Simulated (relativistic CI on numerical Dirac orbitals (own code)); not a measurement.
Energy levels of Db31+

Computed by Dirac-Coulomb-Breit CI, orbitals from a KLI potential per configuration, QED by a radiative potential, unscaled Slater integrals (own radial code, finite nucleus).

Configurations in the expansion (outside the closed core [Kr] 4d10 4f14): 5s2 5p6 5d6, 5s2 5p6 5d5 5f, 5s2 5p5 5d7, 5s2 5p6 5d5 6s, 5s2 5p6 5d5 5g, 5s2 5p5 5d6 5f, 5s 5p6 5d7, 5s2 5p6 5d5 6p, 5s2 5p6 5d4 5f 6s, 5s2 5p5 5d6 5g, 5s 5p6 5d6 5f, 5s2 5p6 5d4 6s 6p, 5s2 5p6 5d5 7s, 5s 5p6 5d6 6s, 5p6 5d7 6p, 5s2 5p6 5d4 6s2, 5s2 5p6 5d3 5f 6s2, 5s2 5p6 5d3 5g 6s2, 5s2 5p5 5d4 5f 6s2, 5p6 5d8, 5p5 5d9, 5p5 5d8 5f. Double excitations out of closed p, d and f shells are left out; levels of such configurations are missing from the list, as are those of other unlisted configurations, and high levels can miss mixing partners. These lack a partner that the ground configuration has and come out too high: 5s2 5p5 5d6 5g.

The lowest level is 5s2 5p6 5d6 3F_4, with 41 % of that term; Hund's rules for 5s2 5p6 5d6 give 5D with J = 4, of which the calculation keeps J, while another term leads.

```csv
No.,Configuration,Term,J,E (eV),%,Next component (%),Landé g
1,5s2 5p6 5d6,3F,4,0.000,41,28 5D,1.237
2,5s2 5p6 5d6,3P,2,2.379,37,22 3D,1.255
3,5s2 5p6 5d6,3P,0,8.561,56,29 1S,
4,5s2 5p6 5d6,5D,3,22.835,59,25 3F,1.343
5,5s2 5p6 5d6,5D,4,23.201,45,22 3H,1.187
6,5s2 5p6 5d6,5D,1,24.488,44,30 3P,1.248
7,5s2 5p6 5d6,3G,5,25.696,61,38 3H,1.133
8,5s2 5p6 5d6,3H,6,25.820,64,35 1I,1.105
9,5s2 5p6 5d6,3F,2,27.916,47,23 3P,0.990
10,5s2 5p6 5d6,3D,3,28.364,31,26 3G,1.061
11,5s2 5p6 5d6,3P,0,30.767,62,31 1S,
12,5s2 5p6 5d6,3P,1,32.415,68,24 3D,1.254
13,5s2 5p6 5d6,1G,4,32.758,45,24 3G,1.053
14,5s2 5p6 5d6,3D,2,32.899,29,23 3P,1.132
15,5s2 5p6 5d6,3F,3,33.142,57,35 1F,1.066
16,5s2 5p6 5d6,5D,2,47.785,63,25 3P,1.438
17,5s2 5p6 5d6,5D,0,48.811,64,34 1S,
18,5s2 5p6 5d6,3H,4,49.708,41,36 3F,1.107
19,5s2 5p6 5d6,5D,3,50.417,32,21 3D,1.204
20,5s2 5p6 5d6,3H,5,50.979,61,38 3G,1.095
21,5s2 5p6 5d6,1I,6,52.134,64,35 3H,1.055
22,5s2 5p6 5d6,3F,3,52.947,43,37 3G,0.987
23,5s2 5p6 5d6,3D,1,53.392,50,40 3P,0.989
24,5s2 5p6 5d6,1G,4,54.343,50,35 3G,1.045
25,5s2 5p6 5d6,3F,2,54.704,34,30 3P,1.050
26,5s2 5p6 5d6,3F,2,58.622,64,22 3P,0.910
27,5s2 5p6 5d6,3F,4,59.608,62,32 1G,1.163
28,5s2 5p6 5d6,1D,2,64.789,75,9 3P,1.023
29,5s2 5p6 5d6,1S,0,70.454,78,19 3P,
30,5s2 5p6 5d6,3P,1,75.212,60,39 5D,1.498
31,5s2 5p6 5d6,1G,4,79.026,37,23 3F,1.036
32,5s2 5p6 5d6,3P,2,80.618,30,26 1D,1.179
33,5s2 5p6 5d6,3F,3,81.109,37,24 1F,1.070
34,5s2 5p6 5d6,3P,0,104.835,61,25 1S,
35,5p5 5d7(4F),5G°,6,165.953,62,32 3H°,1.263
36,5p5 5d7(2G),3G°,5,167.978,42,34 5F°,1.234
37,5p5 5d7(2P),3D°,3,168.383,48,16 3F°,1.237
38,5p5 5d7(2D),3P°,0,168.496,58,34 1S°,
39,5p5 5d7(2P),3P°,2,171.308,28,21 3D°,1.277
40,5p5 5d7(2D),3F°,4,171.411,25,15 5D°,1.216
41,5d5(2D) 5f,3F°,3,173.544,13,12 3G°,1.162
42,5p5 5d7(2D),3F°,4,174.037,36,17 5D°,1.190
43,5p5 5d7(2D),3P°,2,174.850,30,25 1D°,1.239
44,5d5(4P) 5f,5D°,1,174.988,15,15 3D°,1.189
45,5d5(2F) 5f,3F°,2,176.492,24,15 3D°,1.012
```

Energies count from the lowest computed level; ° marks odd parity. Percentages are summed over parent terms; the parents shown are those of the largest component, closed shells are left out there.

The mean weight of the leading LS term, summed over parents, in these 45 levels is 47 %, and that of the leading jj configuration (from the same eigenvectors) 93 %, so jj coupling describes them better and the LS labels are nominal.

At this charge energies of transitions that change n are usually good to better than 1 %, and those within a shell (Δn = 0) to a few per cent. Terms inside the open d or f shell come out 10 to 20 % too wide with unscaled integrals.

LS names give the leading component of a level, which can be under half, so a name can repeat, a term be missing and a line seem to break the LS rules.

Run time: the calculation behind this took 17 s (wall time) on one thread of Arm Neoverse V1. The host was shared with other jobs, which can slow a run.
